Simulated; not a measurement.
The astatine ion At+, 84 electrons, occupied as [Hg] 6p4 (the NIST ground configuration).

Method: scalar-relativistic Kohn-Sham, PBE, spin-unpolarised, spherical densities, finite nucleus; Fermi nuclear charge, rms radius 5.5391 fm; computed with a radial shooting solver on a logarithmic mesh with Libxc functionals.

Energy parts (eV):
| part | energy |
|---|---|
| total | -622040.09 |
| kinetic | 710133.14 |
| electron-nucleus | -1557466.92 |
| Hartree | 236470.73 |
| exchange-correlation | -11177.05 |

Orbitals (lengths in bohr, moments of r in powers of bohr):
orbital,occ.,eigenvalue (eV),<r^2>
1s,2,-95866.21,0.0003253
2s,2,-17388.77,0.004911
2p,6,-14797.00,0.004236
3s,2,-4249.660,0.03151
3p,6,-3513.933,0.03294
3d,10,-2796.135,0.02731
4s,2,-1007.764,0.1489
4p,6,-766.6963,0.1713
4d,10,-497.7568,0.1903
4f,14,-203.5494,0.2071
5s,2,-195.3468,0.6961
5p,6,-125.8406,0.9008
5d,10,-48.5938,1.441
6s,2,-27.8408,4.147
6p,4,-14.4704,6.947

The highest occupied level is 6p at -14.470 eV. Summed over all electrons, <r^2> = 63.99 bohr^2, which gives a Langevin (diamagnetic) susceptibility term of -50.7 x 10^-6 cm^3/mol. The electron density at the nucleus is 3.807e+06 e/bohr^3 (large components only). For comparison, the ionisation energy in NIST's Atomic Spectra Database is 17.88 eV (semi-empirical). In exact Kohn-Sham theory the highest level is minus the ionisation energy, but local and semilocal functionals leave it too shallow, through self-interaction and a potential that decays too fast; potentials with the right tail come closer. The density falls to 0.001 e/bohr^3 at r = 4.33 bohr.

Beside tabulated values, note that spin-unpolarised runs miss the spin-polarisation part of the exchange energy of open shells, and scalar-relativistic runs lack spin-orbit coupling.

Timing: the calculation behind this needed 0.2 s on one thread (processor not recorded).
